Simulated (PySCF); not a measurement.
# Computed structure and properties of [Bi(CN)4]−

System: [Bi(CN)4]− (singlet); start: displaced along the imaginary mode (C1). Method: PySCF 2.14.0, RKS PBE0, Bi def2-SVP with ECP60, C def2-SVP, N def2-SVP; non-relativistic Hamiltonian with scalar-relativistic core potentials where named; density fitting; no spin-orbit coupling.

Input of the relaxation:

```python
mol = gto.M(atom='''
Bi     0.00988     0.01339     0.00169
C      1.47735     1.42481     1.59988
N      2.17379     2.17162     2.17885
C     -1.41063    -1.46316     1.23742
N     -2.04455    -2.04672     2.03740
C      1.24241    -1.59068    -1.41562
N      2.08211    -2.09648    -2.08926
C     -1.59282     1.24455    -1.47029
N     -2.11565     2.10127    -2.11059''',
    basis={'Bi': 'def2-SVP', 'C': 'def2-SVP', 'N': 'def2-SVP'},
    ecp={'Bi': 'def2-SVP'},
    charge=-1, spin=0)
mf = dft.RKS(mol, xc='PBE0')
mf.grids.atom_grid = (50, 194)
mf = mf.density_fit()  # fitting sets: Bi def2-universal-JKFIT, C def2-universal-JKFIT, N def2-universal-JKFIT
mf.conv_tol = 1e-08; mf.max_cycle = 55
mf.kernel(dm0)  # dm0: converged density of the start geometry
# quasi-Newton relaxation in Cartesian coordinates to a largest gradient under 0.00045 Eh/bohr, steps kept in the point group
```

Run from Python with OMP_NUM_THREADS=4; the lines above give its settings. Where DIIS fails, smearing, a level shift and second-order steps follow.
It took 11 min on 4 threads of AMD EPYC (Zen 3) (shared host), from the converged density of the start.

Course of the relaxation:

```
step  energy above end (eV)  largest force component within the symmetry (eV/Å)
   0                 1.0818                                               1.968
   1                 1.0526                                               2.525
   2                 0.9166                                               0.328
   3                 0.8067                                               0.637
   4                 0.6613                                               1.551
   5                 0.6131                                               1.703
   6                 0.5496                                               1.749
   7                 0.4865                                               0.936
  39                 0.0003                                               0.084
  40                 0.0002                                               0.052
  41                 0.0001                                               0.057
  42                 0.0001                                               0.040
  43                 0.0000                                               0.024
  44                 0.0000                                               0.022
```
(The steps between are left out.)

Relaxed geometry (nearly C2v):

```xyz
9

Bi   -0.0042    0.8966   -0.0477
C     1.7217    0.6610    1.6978
N     2.5500    0.7516    2.5137
C    -1.2101   -0.5292    1.1981
N    -1.8795   -1.1787    1.8903
C     1.1444   -0.6880   -1.1467
N     1.7927   -1.4238   -1.7690
C    -1.7389    0.5788   -1.7701
N    -2.5544    0.6904   -2.5970
```

```csv
contact,Å
Bi1–C2 (CN),2.466
Bi1–C4 (CN),2.245
Bi1–C6 (CN),2.245
Bi1–C8 (CN),2.465
```

On the finer grid (75, 302):

```
HOMO                                                          : -4.30 eV
LUMO                                                          : 1.51 eV
Dipole about the centre of mass                               : 5.98 D
Set of Mulliken populations of Bi1 outside the core potential : s 3.81, p 7.92, d 10.24
D3(BJ) dispersion energy (not in the energies)                : -0.291 eV
```

```tsv
atom	Mulliken (e)	Löwdin (e)	spin (e)
Bi1	1.03	0.67	0.00
C2	-0.41	-0.34	0.00
N3	-0.18	-0.18	0.00
C4	-0.29	-0.21	0.00
N5	-0.13	-0.10	0.00
C6	-0.29	-0.21	0.00
N7	-0.13	-0.10	0.00
C8	-0.41	-0.34	0.00
N9	-0.19	-0.18	0.00
```

On the grid (50, 194), as all that follows. Harmonic modes: a minimum within the noise of the softest modes; lowest 51 cm⁻¹ (negative: unstable), highest 2328 cm⁻¹, zero-point energy 0.804 eV.

Taking off one CN (charge -1, singlet; the rest: singlet) in vacuum, both parts rigid, costs 3.17 eV; the small basis without counterpoise inflates it.

Rigid scan of CN along the line from its metal, all other atoms held (where the atom bridges, its other bond changes as well):

```csv
distance to C2 (Å),energy (eV)
2.17,0.420
2.27,0.164
2.37,0.036
2.47,0.000
2.57,0.028
2.67,0.101
2.87,0.324
3.17,0.728
3.57,1.238
4.07,1.741
```

One start shape was tried, so this needn't be the lowest isomer.
